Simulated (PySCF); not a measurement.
Species: C5H6F2O.
Numbering: `[F:1][CH:2]([F:3])/[CH:4]=[CH:5]\[C@@H:6]1[CH2:7][O:8]1` (hydrogens: H9 on C2; H10 on C4; H11 on C5; H12 on C6; H13, H14 on C7)

Torsions of this conformer, `[F:1][CH:2]([F:3])/[CH:4]=[CH:5]\[C@@H:6]1[CH2:7][O:8]1`: F1–C2–C4–C5 157°, C4–C5–C6–C7 61°.

The closed-shell ground state was solved at several levels (PySCF, density fitting, gas phase, non-relativistic). The structure is a single PBE0-D3(BJ)/def2-SVP conformer in the gas phase; no vibrational or solvent corrections.

```json
{"level": "mPW1PW91/pcSseg-1", "basis functions": "166", "HOMO (eV)": "-7.89", "LUMO (eV)": "-0.81", "gap (eV)": "7.08", "dipole (D)": "3.45"}
{"level": "PBE0/pcSseg-1", "basis functions": "166", "HOMO (eV)": "-7.85", "LUMO (eV)": "-0.79", "gap (eV)": "7.06", "dipole (D)": "3.43"}
{"level": "wB97X-D/def2-SVPD", "basis functions": "217", "HOMO (eV)": "-9.76", "LUMO (eV)": "0.93", "gap (eV)": "10.69", "dipole (D)": "3.51"}
```

**Question.** What might B3LYP/pcJ-1 (276 basis functions) give for the same quantities?

**Answer.** HOMO -7.61 eV, LUMO -0.99 eV, gap 6.62 eV, dipole 3.45 D.

**Question.** Over all these levels, which gives the widest orbital gap and which the narrowest?

**Answer.** wB97X-D/def2-SVPD (range-separated hybrid) has the widest, 10.69 eV, and B3LYP/pcJ-1 (global hybrid, 20 % exact exchange) the narrowest, 6.62 eV. Functional and basis both differ between the two, so the spread mixes both effects.

**Question.** How far do the dipole and the HOMO energy spread over the levels?

**Answer.** The dipole runs from 3.43 to 3.51 D (mean 3.46 D) and the HOMO from -9.76 to -7.61 eV.

Wall times with 14 atoms in the input: mPW1PW91/pcSseg-1 NMR shielding, 14 s; PBE0/pcSseg-1 NMR shielding, 15 s; B3LYP/pcJ-1 indirect spin-spin coupling, 52 s; TDDFT wB97X-D/def2-SVPD, 2 min. They ran on one thread (processor not recorded). Each time covers all that its run computed.
